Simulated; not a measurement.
All-electron atom: Re2+ in [Xe] 4f14 5d5 (the NIST ground configuration).

Method: scalar-relativistic Kohn-Sham, SOGGA, spin-polarised, spherical densities, point nucleus; open shells are filled with parallel spins first (spin-orbit coupling, left out, can overturn this in heavy ions); computed with a radial shooting solver on a logarithmic mesh with Libxc functionals.

Energy parts (hartree):
part                       energy
total                 -16686.0329
kinetic                18442.2341
electron-nucleus      -41270.9839
Hartree                 6467.4519
exchange-correlation    -324.7350

Orbitals (lengths in bohr, moments of r in powers of bohr; r(90%) holds 90 % of the orbital's charge):
orbital	occ.	eigenvalue (hartree)	r(90%)	<r^4>
1s up	1	-2633.360	0.0329	5.457e-07
1s down	1	-2633.360	0.0329	5.457e-07
2s up	1	-457.0716	0.118	0.00008168
2s down	1	-457.0624	0.118	0.00008168
2p up	3	-398.9665	0.111	0.00006456
2p down	3	-398.9591	0.111	0.00006456
3s up	1	-106.2668	0.290	0.002994
3s down	1	-106.2636	0.290	0.002993
3p up	3	-89.13724	0.296	0.003234
3p down	3	-89.13376	0.296	0.003234
3d up	5	-69.72117	0.278	0.002495
3d down	5	-69.71490	0.278	0.002495
4s up	1	-22.63879	0.632	0.06965
4s down	1	-22.63044	0.632	0.06964
4p up	3	-17.02014	0.681	0.09299
4p down	3	-17.01220	0.681	0.09288
4d up	5	-9.97466	0.749	0.1353
4d down	5	-9.96512	0.749	0.1346
4f up	7	-2.15693	0.961	0.4148
4f down	7	-2.13823	0.949	0.3889
5s up	1	-3.76560	1.49	2.168
5s down	1	-3.68425	1.48	2.089
5p up	3	-2.37268	1.77	4.231
5p down	3	-2.26489	1.75	4.057
5d up	5	-0.83153	2.71	23.22
5d down	0	-0.69397	2.77	25.39
6s up	0	-0.76651	3.82	91.74
6p up	0	-0.50694	4.83	231.9

The highest occupied level is 5d up at -22.627 eV. For comparison, the ionisation energy in NIST's Atomic Spectra Database is 27 eV (theoretical). In exact Kohn-Sham theory the highest level is minus the ionisation energy, but local and semilocal functionals leave it too shallow, through self-interaction and a potential that decays too fast; potentials with the right tail come closer. Spin moment in Bohr magnetons: 5. The density falls to 0.001 e/bohr^3 at r = 3.67 bohr.

Run time: the run behind this took 5.8 s of wall time on one thread (processor not recorded).
